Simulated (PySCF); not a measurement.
# Exercise with solution: refractive index and permittivity of the vapour

Ga(H)(Cl)2(SH2) (Cl2GaH3S), SMILES S.[Cl][GaH][Cl] (of its parts, which are bonded in the computed structure), neutral, multiplicity 1.

Geometry optimised at r2SCAN-D4/def2-SVP. The structure was generated by enumeration; whether it is a known compound was not checked.

PySCF with B3LYP/def2-TZVP gives a mean static polarisability of 72.7 bohr³ and a dipole moment of 3.74 D. Take an ideal gas at 298.15 K and 1 bar, whether or not the substance is that volatile.

Question: Work out n − 1 in the optical limit and the static ε − 1.

Answer: 
Polarisability volume α' = 72.7 × 0.148185 = 10.77 Å³. Number density N = p/kT = 2.43e-5 Å⁻³.
Dilute limit of Lorentz–Lorenz: n − 1 = 2π N α' = 0.0016.
Orientation term of Debye: μ²/(3kT) = 8.098 Å³ × μ²(D²) = 113.27 Å³.
ε − 1 = 4π N (α' + μ²/3kT) = 0.038. Orientation of the dipole supplies 91 % of the static response; it can't follow optical fields. Vibrational polarisation and dispersion are left out.
